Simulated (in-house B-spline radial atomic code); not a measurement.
Orbital energies and mean radii along the 61-electron series, configuration [Kr] 4d10 4f14 5s1. The effective charge is n√(-2ε), a non-relativistic measure. Computed with a B-spline radial code for spherical atoms: Dirac-Hartree-Fock, average of the configuration, finite nuclei.

For ions that NIST doesn't list, the configuration is carried over from the isoelectronic series.

```
  ion    Z  energy of 4s1/2 (Eh)  mean radius of 4s1/2 (bohr)  energy of 4p1/2 (Eh)  mean radius of 4p1/2 (bohr)  effective charge of 4s1/2
Po23+   84               -57.903                      0.36822               -52.867                      0.36859                     43.045
At24+   85               -61.026                      0.36127               -55.859                       0.3613                     44.191
Rn25+   86               -64.241                      0.35453               -58.943                      0.35422                      45.34
Fr26+   87               -67.552                      0.34797                -62.12                      0.34735                     46.494
Ra27+   88                     ?                            ?                     ?                            ?                          ?
Ac28+   89               -74.463                      0.33537               -68.758                       0.3342                     48.814
Th29+   90               -78.064                      0.32932               -72.221                      0.32789                      49.98
Pa30+   91               -81.767                      0.32343               -75.782                      0.32176                     51.152
 U31+   92               -85.566                      0.31769               -79.442                       0.3158                     52.327
Np32+   93               -89.473                      0.31209               -83.203                      0.30999                     53.508
Pu33+   94               -93.478                      0.30664               -87.067                      0.30434                     54.693
Am34+   95               -97.592                      0.30132               -91.035                      0.29883                     55.883
Cm35+   96                     ?                            ?                     ?                            ?                          ?
Bk36+   97               -106.15                      0.29104               -99.291                      0.28821                     58.281
Cf37+   98               -110.59                      0.28608               -103.58                       0.2831                     59.488
Es38+   99               -115.14                      0.28124               -107.99                       0.2781                     60.701
Fm39+  100               -119.81                       0.2765                -112.5                      0.27322                      61.92
Md40+  101                     ?                            ?                     ?                            ?                          ?
No41+  102               -129.51                      0.26734                -121.9                      0.26379                     64.377
Lr42+  103               -134.54                       0.2629               -126.77                      0.25922                     65.615
Rf43+  104                -139.7                      0.25856               -131.78                      0.25476                      66.86
```

(1) Fill in the row of Ra27+.

(2) Fill in the row of Cm35+.

(3) Fill in the row of Md40+.

(4) How does the screening of 4s1/2 change?

Results:

(1) energy of 4s1/2 (Eh): -70.959; mean radius of 4s1/2 (bohr): 0.34158; energy of 4p1/2 (Eh): -65.391; mean radius of 4p1/2 (bohr): 0.34068; effective charge of 4s1/2: 47.652.

(2) energy of 4s1/2 (Eh): -101.82; mean radius of 4s1/2 (bohr): 0.29611; energy of 4p1/2 (Eh): -95.109; mean radius of 4p1/2 (bohr): 0.29345; effective charge of 4s1/2: 57.08.

(3) energy of 4s1/2 (Eh): -124.6; mean radius of 4s1/2 (bohr): 0.27187; energy of 4p1/2 (Eh): -117.14; mean radius of 4p1/2 (bohr): 0.26845; effective charge of 4s1/2: 63.145.

(4) Z less the effective charge goes from 40.95 at Z = 84 to 37.14 at Z = 104; as the effective charge is taken from the energy by the non-relativistic formula, relativistic binding enters this too.

Time and hardware: 21 timed runs behind this took 0.77 to 1.6 s of wall time each (median 0.91 s), on one thread (processor not recorded).
